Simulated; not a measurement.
Reactions of CH8B2Si (`BC(B)[SiH3]`).

Computed with an electronic-structure code on PBE0-D4/def2-TZVP structures; ΔE is electronic, products minus reactants. CBS: MP2 limit from def2 TZ/QZ plus the TZ coupled-cluster correction, frozen cores. This one scheme is used for every species. Double bonds are as drawn, so ΔE can hold a change between cis and trans. DFT in def2-TZVPP. Elements past krypton have def2 core potentials. For Br, Sn outer-core shells are correlated without core-valence functions, which leaves a few kJ/mol of doubt a bond. Scalar relativity is left out up to krypton. One conformer a species, not always the lowest.

```
                                                                      reaction  CCSD(T)/CBS(def2) (kJ/mol)
                      `BC(B)[SiH3]` + `[OH][AlH2]` → `[AlH2][O][SiH3]` + `BCB`                           ?
                               `BC(B)[SiH3]` + `OBCl` → `BBO` + `BC([SiH3])Cl`                           ?
               `BC(B)[SiH3]` + `[NH2][SnH3]` → `[BH2][SnH2][NH2]` + `BC[SiH3]`                          45
                           `BC(B)[SiH3]` + `CC(F)Br` → `BCC(F)Br` + `BC[SiH3]`                          35
`BC(B)[SiH3]` + `C[O][SnH]([OH])[Cl]` → `[BH2][SnH]([Cl])[O]C` + `BC(O)[SiH3]`                         187
       `BC(B)[SiH3]` + `[SiH3]CO[SiH2]Cl` → `B[SiH2]OC[SiH3]` + `BC([SiH3])Cl`                         251
                                     `BC(B)[SiH3]` + H₂O → `BC(O)[SiH3]` + BH₃                           ?
             `BC(B)[SiH3]` + `N[SiH2]O[SiH3]` → `[SiH3]N[SiH2]O[SiH3]` + `BCB`                         -24
                         `BC(B)[SiH3]` + `C/C=C/N` → `C/C([SiH3])=C\N` + `BCB`                          20
                         `BC(B)[SiH3]` + `CB(O)CO` → `BCB(C)O` + `BC(O)[SiH3]`                          27
```

(1) Fill in the missing values. (Best estimate.)

Largest T1 diagnostic: 0.013, for `C[O][SnH]([OH])[Cl]`.

Answers

(1) Computed: `BC(B)[SiH3]` + `[OH][AlH2]` → `[AlH2][O][SiH3]` + `BCB`: -75.5 kJ/mol; `BC(B)[SiH3]` + `OBCl` → `BBO` + `BC([SiH3])Cl`: +235.7 kJ/mol; `BC(B)[SiH3]` + H₂O → `BC(O)[SiH3]` + BH₃: +162.5 kJ/mol.

Wall times of runs on species here (3 to 14 atoms): PBE0-D4/def2-TZVPP single point (25 runs), 0.2 to 7.5 s each on 2 to 4 threads, plus one NVIDIA H100 GPU for one of the runs; PBE0-D4/def2-TZVP relaxation (25 runs), 0.8 s to 6.3 min each on 2 to 4 threads, plus one NVIDIA H100 GPU for 2 of the runs; PBE0-D4/def2-TZVP vibrational analysis (17 runs), 0.8 s to 4.4 min each on 2 to 4 threads; CCSD(T)/def2-TZVPP single point (25 runs), 0.3 s to 14 min each on 2 to 4 threads, plus one NVIDIA H100 GPU for 2 of the runs. They ran on various AMD EPYC, Arm Neoverse and Intel Xeon processors (where recorded). Some hosts and some GPUs were shared, and the program was a development build.
